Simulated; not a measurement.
Results of a calculation; reference values are marked as such.
Neutral moscovium, configuration [Rn] 5f14 6d10 7s2 7p3 (a chosen configuration; the ground configuration is not known). Level of theory: scalar-relativistic Kohn-Sham, r2SCAN, spin-polarised, spherical densities, finite nucleus; open shells are filled with parallel spins first (spin-orbit coupling, left out, can overturn this in heavy ions); meta-GGA in the generalised Kohn-Sham scheme; Fermi nuclear charge, rms radius 6.1 fm (estimated from 0.836 A^(1/3) + 0.57 fm) (a radial shooting solver on a logarithmic mesh with Libxc functionals).

Unscreened Slater integrals over Kohn-Sham orbitals (eV). They are taken over the spin-up orbitals.

| integral | value |
|---|---|
| F0(7p,7p) | 7.6855 |
| F2(7p,7p) | 4.1370 |
| F0(7p,7s) | 8.9711 |
| G1(7p,7s) | 4.2858 |
| F0(7p,6d) | 9.4958 |
| F2(7p,6d) | 3.0966 |
| G1(7p,6d) | 1.3476 |
| G3(7p,6d) | 1.0721 |
| F0(7p,6p) | 9.7853 |
| F2(7p,6p) | 2.1834 |
| G0(7p,6p) | 0.31784 |
| G2(7p,6p) | 0.44211 |
| F0(7s,7s) | 11.706 |
| F0(7s,6d) | 13.308 |
| G2(7s,6d) | 4.3886 |
| F0(7s,6p) | 14.196 |
| G1(7s,6p) | 1.6962 |
| F0(6d,6d) | 16.597 |
| F2(6d,6d) | 8.8481 |
| F4(6d,6d) | 5.9624 |
| F0(6d,6p) | 18.833 |
| F2(6d,6p) | 9.4134 |
| G1(6d,6p) | 10.709 |
| G3(6d,6p) | 6.7773 |
| F0(6p,6p) | 22.641 |
| F2(6p,6p) | 12.417 |

Derived for the open shells (J is the average intra-shell exchange parameter used in DFT+U). 7p: J = F2/5 = 0.8274 eV.

Time and hardware: the calculation behind this took 0.4 s of wall time on one thread (processor not recorded).
